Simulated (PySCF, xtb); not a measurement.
In(H)(Cl)2(NH3) (Cl₂H₄InN), SMILES N.[Cl][InH][Cl] (of its parts, which are bonded in the computed structure), neutral, multiplicity 1.

xtb with GFN2-xTB at its own geometry gives an orbital gap of 4.68 eV and a dipole moment of 5.71 D.

Geometry optimised at B3LYP-D3(BJ)/def2-SVP. The structure was generated by enumeration; whether it is a known compound was not checked. The def2 effective core potentials stand for the cores of In; spin–orbit coupling is left out.

What does PBE0/def2-TZVP (PySCF) give? (The exact figures need the calculation; the answer reports its results.)

gap 7.29 eV (levels -8.22 and -0.93 eV), dipole 5.80 D.
